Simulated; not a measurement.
Computed with an electronic-structure code on PBE0-D4/def2-TZVP structures; ΔE is electronic, products minus reactants. CBS: MP2 limit from def2 TZ/QZ plus the TZ coupled-cluster correction, frozen cores. Functionals use def2-TZVPP. B3LYP here is the variant with VWN-RPA as its local correlation; programs differ in this. Scalar relativity is left out up to krypton. Each species was taken in one conformer, which may not be the lowest.

Reaction (ligand exchange at the Si–C bond): `O[SiH2][CH2][ZnH]` + `CN[SiH2]Cl` → `CN([SiH2]O)[SiH2]Cl` + `[CH3][ZnH]`

| level | ΔE (kJ/mol) | difference from CCSD(T)/CBS |
| --- | --- | --- |
| PBE-D4 | -36.2 | 4.1 |
| r2SCAN-D4 | -37.7 | 2.6 |
| B3LYP-D4 | -44.6 | -4.3 |
| ωB97M-V | -39.3 | 1.0 |
| B2PLYP | -39.6 | 0.7 |
| PBE | -30.9 | 9.4 |
| r2SCAN | -36.0 | 4.3 |
| PBE0 | -31.2 | 9.1 |
| B3LYP | -36.3 | 4.0 |
| CCSD/CBS(def2) | -39.5 | 0.8 |
| CCSD(T)/CBS | -40.3 | 0 |

Largest T1 diagnostic among the species: 0.014.

The D4 term adds −8.3 kJ/mol with B3LYP and −4.9 kJ/mol with PBE0; it sums over pairs of atoms, weighted by their polarisabilities, and B3LYP, whose exchange is more repulsive, gets the larger term. In def2-TZVPP, CCSD(T) changes the Hartree–Fock value by −3.5 kJ/mol (the triples alone add −0.8 kJ/mol) and MP2 changes it by −6.4 kJ/mol.

CCSD(T)/CBS has its own doubt, a few kJ/mol, so smaller differences from it don't rank the levels.

Wall-clock times of runs on species here (6 to 14 atoms): PBE-D4/def2-TZVPP single point (4 runs), 0.9 to 3.7 s each on 2 to 4 threads, plus one NVIDIA H100 GPU for one of the runs; PBE0-D4/def2-TZVP vibrational analysis (2 runs), 20 s to 2.5 min each on 2 to 4 threads. They ran on various AMD EPYC and Arm Neoverse processors (where recorded). Some hosts and some GPUs were shared, and the program was a development build.
